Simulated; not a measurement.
Exchange energies: the exact (Fock) value of the Kohn-Sham orbitals and density-functional approximations, in hartree. Species: Am+ [Rn] 5f7 7s1; N3+ [He] 2s2; Cr [Ar] 3d5 4s1; Sr+ [Kr] 5s1. Method: non-relativistic Kohn-Sham, PBE, spin-polarised, spherical densities, point nucleus; computed with a radial shooting solver on a logarithmic mesh with Libxc functionals. Every spin shell is full or empty, so the densities are truly spherical. Functionals are evaluated on that one density, not self-consistently.

functional       Am+       N3+        Cr       Sr+
exact       -454.678  -5.12570  -47.6304  -101.776
LDA          -438.70   -4.4721   -44.570   -96.244
RPBE         -453.65   -5.1568   -47.734   -101.59
PW86         -452.67   -5.1639   -47.920   -101.77
OPTX         -464.21   -5.1257   -47.957   -102.71
SOGGA        -447.05   -4.8501   -46.328   -99.221
B86b         -454.64   -5.1217   -47.815   -101.82
G96          -456.86   -5.1193   -47.875   -102.10
APBE         -455.66   -5.1579   -48.024   -102.18
TPSS         -452.57   -5.1522   -47.809   -101.63
MS2          -451.64   -5.1549   -47.678   -101.31
MVS          -454.87   -5.0955   -47.683   -101.81

Cost: 4 timed runs behind this took 0.07 to 0.31 s of wall time each, on one thread of Arm Neoverse V2. The hosts were shared with other jobs.
